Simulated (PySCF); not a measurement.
**Working out the ionisation energy of Cf**

Cf [Rn] 5f10 7s2 (high-spin determinant) → Cf⁺ [Rn] 5f10 7s1 (high-spin determinant). Computed with PySCF 2.14 in cc-pwCVTZ-X2C, with scalar relativity by spin-free X2C-1e. Frozen: [Kr] 4d10 4f14. Energies in hartree (1 hartree = 27.21139 eV):

| part | Cf (lower) | Cf⁺ (upper) |
| --- | --- | --- |
| UHF | -32935.335714 | -32935.149197 |
| MP2 opposite-spin | -1.211044 | -1.176496 |
| MP2 same-spin | -0.712043 | -0.701006 |

Problem. What does Hartree-Fock give?

Solution. (-32935.149197) − (-32935.335714) = 0.186517 hartree = 5.075 eV.

Problem. What do MP2 and SCS-MP2 (6/5 opposite-spin, 1/3 same-spin) give?

Solution. The opposite-spin parts differ by 0.940 eV and the same-spin parts by 0.300 eV. MP2: 5.075 + (0.940) + (0.300) = 6.315 eV. SCS-MP2: 5.075 + 1.2 × (0.940) + (0.300)/3 = 6.303 eV.

A first-order spin-orbit estimate adds 0.000 eV to MP2 (valence and next inner shell), giving 6.315 eV against 6.282 eV (measured; NIST Atomic Spectra Database, ionization energies).

One determinant can mix LS terms or lose the atom's symmetry, so its energy needn't be that of a pure term.

What remains against the reference includes basis incompleteness, the frozen core and correlation beyond second order.

Of two of the runs behind this (PySCF), the shorter took 28 s of wall time and the longer 29 s, on one thread of Arm Neoverse V1. The hosts were shared with other jobs. Work shared with other runs, such as the integrals, isn't counted.
